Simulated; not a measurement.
Kr3+, configuration [Ar] 3d10 4s1 4p3 4f1 (not the ground configuration). All-electron calculation, scalar-relativistic Kohn-Sham, PBEsol, spin-polarised, spherical densities, finite nucleus; open shells are filled with parallel spins first; Fermi nuclear charge, rms radius 4.1884 fm. Program: a radial shooting solver on a logarithmic mesh with Libxc functionals.

Local quantities along the radius. ELF = 1/(1 + alpha^2) is the electron localisation function; alpha = (tau - tau_W)/tau_unif compares the Pauli kinetic energy density with that of the uniform gas (summed over spins); -r V(r) is the screened charge that the Kohn-Sham potential of spin up presents (atomic units). tau is taken from the large components.

| r (bohr) | ELF | alpha | -r V(r) |
|---|---|---|---|
| 0.003821 | 1.000 | 0.02234 | 35.43 |
| 0.004413 | 0.999 | 0.02351 | 35.34 |
| 0.005097 | 0.999 | 0.02501 | 35.24 |
| 0.005886 | 0.999 | 0.02693 | 35.11 |
| 0.006798 | 0.999 | 0.02940 | 34.97 |
| 0.007851 | 0.999 | 0.03259 | 34.81 |
| 0.009067 | 0.999 | 0.03677 | 34.62 |
| 0.01047 | 0.998 | 0.04231 | 34.41 |
| 0.01209 | 0.998 | 0.04981 | 34.17 |
| 0.01408 | 0.996 | 0.06082 | 33.87 |
| 0.01626 | 0.994 | 0.07571 | 33.56 |
| 0.01878 | 0.991 | 0.09736 | 33.20 |
| 0.02169 | 0.983 | 0.1297 | 32.80 |
| 0.02504 | 0.969 | 0.1796 | 32.34 |
| 0.02892 | 0.938 | 0.2581 | 31.84 |
| 0.0334 | 0.872 | 0.3835 | 31.28 |
| 0.03858 | 0.748 | 0.5802 | 30.65 |
| 0.04455 | 0.571 | 0.8672 | 29.96 |
| 0.05145 | 0.404 | 1.215 | 29.20 |
| 0.05942 | 0.311 | 1.487 | 28.37 |
| 0.06862 | 0.307 | 1.504 | 27.47 |
| 0.07925 | 0.386 | 1.260 | 26.52 |
| 0.09153 | 0.530 | 0.9423 | 25.49 |
| 0.1057 | 0.672 | 0.6985 | 24.39 |
| 0.1221 | 0.760 | 0.5620 | 23.21 |
| 0.141 | 0.785 | 0.5232 | 21.97 |
| 0.1628 | 0.742 | 0.5901 | 20.67 |
| 0.188 | 0.602 | 0.8128 | 19.31 |
| 0.2172 | 0.393 | 1.242 | 17.91 |
| 0.2508 | 0.265 | 1.665 | 16.48 |
| 0.2896 | 0.288 | 1.573 | 15.06 |
| 0.3345 | 0.449 | 1.107 | 13.67 |
| 0.3863 | 0.640 | 0.7498 | 12.29 |
| 0.4461 | 0.749 | 0.5796 | 10.96 |
| 0.5152 | 0.779 | 0.5329 | 9.727 |
| 0.595 | 0.748 | 0.5805 | 8.636 |
| 0.6872 | 0.641 | 0.7482 | 7.698 |
| 0.7936 | 0.445 | 1.116 | 6.908 |
| 0.9166 | 0.270 | 1.643 | 6.257 |
| 1.059 | 0.261 | 1.682 | 5.768 |
| 1.222 | 0.460 | 1.083 | 5.419 |
| 1.423 | 0.707 | 0.6430 | 5.088 |
| 1.644 | 0.770 | 0.5467 | 4.790 |
| 1.898 | 0.668 | 0.7043 | 4.497 |
| 2.192 | 0.370 | 1.304 | 4.216 |
| 2.532 | 0.105 | 2.918 | 3.979 |
| 2.924 | 0.031 | 5.579 | 3.803 |
| 3.377 | 0.019 | 7.106 | 3.707 |
| 3.9 | 0.019 | 7.218 | 3.696 |
| 4.504 | 0.017 | 7.654 | 3.635 |
| 5.201 | 0.011 | 9.281 | 3.509 |
| 6.007 | 0.006 | 13.05 | 3.414 |
| 6.937 | 0.002 | 21.48 | 3.379 |
| 8.012 | 0.001 | 42.57 | 3.334 |
| 9.252 | 0.000 | 105.5 | 3.238 |
| 10.69 | 0.000 | 339.2 | 3.138 |

On this mesh the ELF has minima near r = 0.069, 0.25, 1.1 bohr, which separate the shells, and maxima near 0.14 (0.79), 0.52 (0.78), 1.6 (0.77).

Self-consistent cycle (total energy in hartree, residual of the potential): 1: -2776.218465, 9e+00; 2: -2781.905520, 5e+00; 3: -2783.947230, 4e-01; 4: -2783.959202, 4e-01; 5: -2783.972284, 1e-01; 6: -2783.974285, 3e-04; 7: -2783.974285, 2e-04; 8: -2783.974287, 9e-05; 9: -2783.974286, 2e-05; 10: -2783.974286, 6e-06; 11: -2783.974286, 3e-06; 12: -2783.974286, 6e-08; 13: -2783.974286, 3e-08; 14: -2783.974286, 4e-09.

Timing: the calculation behind this took 0.22 s of wall time on one thread (processor not recorded).
